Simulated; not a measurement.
Reactions of `CBC[SiH2]F`.

Calculated with an electronic-structure code (gas phase, PBE0-D4/def2-TZVP geometries, no zero-point term in ΔE). CCSD(T)/CBS adds triple-zeta CCSD(T) − MP2 to the extrapolated MP2 energy (def2 sets, frozen cores). This one scheme is used for every species. DFT in def2-TZVPP. For Ge outer-core shells are correlated without core-valence functions, which leaves a few kJ/mol of doubt a bond. Scalar relativity is left out up to krypton. One conformer a species, not always the lowest. Close contacts that the SMILES don't draw, and that count in the energies: H···B 1.47 Å in `OCB[SiH2]F`.

```csv
reaction,PBE0-D4 (kJ/mol),PBE-D4 (kJ/mol),B2PLYP (kJ/mol),r2SCAN-D4 (kJ/mol),CCSD(T)/CBS(def2) (kJ/mol)
`CBC[SiH2]F` → `CBCF` + `[SiH2]`,486,472,477,502,488
`CBC[SiH2]F` + `OC[BH][AlH2]` → `OCB[SiH2]F` + `CB[CH2][AlH2]`,-23,-32,-15,-27,-14
`CBC[SiH2]F` + CH₄ → `CBC[SiH2]C` + H–F,134,133,151,147,140
`CBC[SiH2]F` + `[SiH3]N[SiH3]` → `F[SiH2]N([SiH3])[SiH3]` + `CBC`,-54,-52,-57,-57,-60
`CBC[SiH2]F` → `BC[SiH2]CF`,253,246,260,260,263
`CBC[SiH2]F` + `F[SiH2]O[SiH3]` → `CBO[SiH2]F` + `F[SiH2]C[SiH3]`,-22,-25,-18,-19,-18
`CBC[SiH2]F` + `C[SiH2][Zn][NH2]` → `[NH2][Zn][SiH2]F` + `CBC[SiH2]C`,14,13,14,14,14
`CBC[SiH2]F` + CH₃OH → `CBOC` + `C[SiH2]F`,-128,-129,-140,-133,-132
`CBC[SiH2]F` + CH₃OH → `CBCOC` + `F[SiH3]`,103,100,96,102,104
`CBC[SiH2]F` + `C[NH][GeH3]` → `F[SiH2][NH][GeH3]` + `CBCC`,-88,-83,-95,-90,-95
```

Largest T1 diagnostic: 0.015, for `[NH2][Zn][SiH2]F`.

Wall-clock times of runs on species here (2 to 16 atoms): PBE-D4/def2-TZVPP single point (26 runs), 0.2 to 5.5 s each; PBE0-D4/def2-TZVP vibrational analysis (23 runs), 0.9 s to 4.9 min each. They ran on 2 to 4 threads of various AMD EPYC, Arm Neoverse and Intel Xeon processors (where recorded). Some hosts were shared with other jobs. The program was a development build.
